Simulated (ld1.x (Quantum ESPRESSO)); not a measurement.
**At: TM semilocal pseudisation with PBE, scalar-relativistic reference atom.**

* Element: At
* Generator: ld1.x (Quantum ESPRESSO) 7.5
* Type: norm-conserving Troullier–Martins (semilocal form)
* Functional: PBE
* Relativity: scalar-relativistic
* Frozen core: [Xe] 4f14 5d10
* Valence charge: 7
* Reference configuration: 6s1.5 6p5.5
* Partial waves: 6s (bound): rc 1.55 bohr; 6p (bound): rc 2.20 bohr
* Local potential: the p channel
* Core correction: Bessel-smoothed model core inside 0.75 bohr

Calculated quality:

- Cutoffs needed: 45 Ry and 100 Ry (the cutoffs (Ry, on a coarse ladder) from which the occupation-weighted sum of valence levels, in a spherical-Bessel basis at the reference potential, stays within 10 and 1 mRy of its value at 400 Ry)
- Ghost test: no extra level below or beside the all-electron valence levels (s, p tested); the semilocal form is local in each channel, so this says nothing of the separable form that plane-wave codes build from it (spherical-Bessel basis up to 400 Ry, 20 bohr box)
- Largest excitation error: -95 meV (all-electron minus pseudo) for 6s2 6p2, out of 7 test configurations

Generation and tests took about 2.9 s on one core of a shared server CPU.
